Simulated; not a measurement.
System: CaO, charge 0, singlet. CaO (SMILES [O]=[Ca]).
B3LYP-D3(BJ)/def2-TZVP minimum from the program:
```
Ca
O 1 1.8239
```

Total energies in def2-QZVPP, 8 correlated electrons, 10 frozen orbitals. Radicals and triplets start from unrestricted determinants; spin-orbit coupling is neglected. Correlated methods leave the cores frozen (noble-gas shells, and filled d and f shells in the p block). No relativity. The T1 diagnostic of CaO ([O]=[Ca], singlet) is 0.038 in the CCSD(T) run and 0.042 in the CCSDT(Q) run.

| method | program | energy (Eh) | minus CCSDT(Q) (mEh) |
|---|---|---|---|
| HF | unnamed code | -751.59456 | 325.47 |
| MP2 | unnamed code | -751.92271 | -2.67 |
| CCSD | unnamed code | -751.90018 | 19.85 |
| CCSD(T) | unnamed code | -751.91891 | 1.12 |
| CCSDT(Q) | unnamed code | -751.92003 | 0.00 |

Rough core times of the program's runs on a shared machine: CCSD(T) under 20 s, CCSDT(Q) 6 min.
